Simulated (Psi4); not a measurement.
Calculation: SAPT0/jun-cc-pVDZ, frozen core run with Psi4.

Psi4 input:

```
molecule {
0 1
F 0.82046503 -0.00000000 0.00000000
Cl -0.82046503 0.00000000 -0.00000000
--
0 1
C -1.30422134 -1.43754130 3.11659152
C -0.03907181 -0.87332982 3.23670038
C 0.10590129 0.50908002 3.27336589
C -1.01474983 1.32793044 3.18995070
C -2.27986751 0.76363708 3.06984316
C -2.42492775 -0.61875891 3.03317030
H -1.41664297 -2.51381177 3.08806241
H 0.83350416 -1.51065414 3.30166570
H 1.09109264 0.94777715 3.36688088
H -0.90233407 2.40420333 3.21847937
H -3.15243935 1.40096312 3.00487828
H -3.41011744 -1.05746544 2.93965526
units angstrom
symmetry c1
no_reorient
no_com
}
set basis jun-cc-pvdz
set scf_type df
set freeze_core true
energy('sapt0')
```

Part of the output:

```
    SAPT Results
  --------------------------------------------------------------------------------------------------------
    Electrostatics                 -5.51023320 [mEh]      -3.45772354 [kcal/mol]     -14.46711527 [kJ/mol]
      Elst10,r                     -5.51023320 [mEh]      -3.45772354 [kcal/mol]     -14.46711527 [kJ/mol]

    Exchange                       11.63563202 [mEh]       7.30146933 [kcal/mol]      30.54934766 [kJ/mol]
      Exch10                       11.63563202 [mEh]       7.30146933 [kcal/mol]      30.54934766 [kJ/mol]
      Exch10(S^2)                  11.58318537 [mEh]       7.26855856 [kcal/mol]      30.41164901 [kJ/mol]

    Induction                      -1.27277162 [mEh]      -0.79867625 [kcal/mol]      -3.34166144 [kJ/mol]
      Ind20,r                      -5.70887198 [mEh]      -3.58237125 [kcal/mol]     -14.98864132 [kJ/mol]
      Exch-Ind20,r                  5.35289319 [mEh]       3.35899119 [kcal/mol]      14.05401914 [kJ/mol]
      delta HF,r (2)               -0.91679283 [mEh]      -0.57529619 [kcal/mol]      -2.40703926 [kJ/mol]

    Dispersion                     -5.82841863 [mEh]      -3.65738791 [kcal/mol]     -15.30251100 [kJ/mol]
      Disp20                       -6.94608974 [mEh]      -4.35873712 [kcal/mol]     -18.23695609 [kJ/mol]
      Exch-Disp20                   1.11767111 [mEh]       0.70134921 [kcal/mol]       2.93444509 [kJ/mol]
      Disp20 (SS)                  -3.47304487 [mEh]      -2.17936856 [kcal/mol]      -9.11847804 [kJ/mol]
      Disp20 (OS)                  -3.47304487 [mEh]      -2.17936856 [kcal/mol]      -9.11847804 [kJ/mol]
      Exch-Disp20 (SS)              0.59101786 [mEh]       0.37086930 [kcal/mol]       1.55171717 [kJ/mol]
      Exch-Disp20 (OS)              0.52665325 [mEh]       0.33047991 [kcal/mol]       1.38272793 [kJ/mol]

  Total HF                          4.85262720 [mEh]       3.04506954 [kcal/mol]      12.74057095 [kJ/mol]
  Total SAPT0                      -0.97579143 [mEh]      -0.61231837 [kcal/mol]      -2.56194005 [kJ/mol]
```
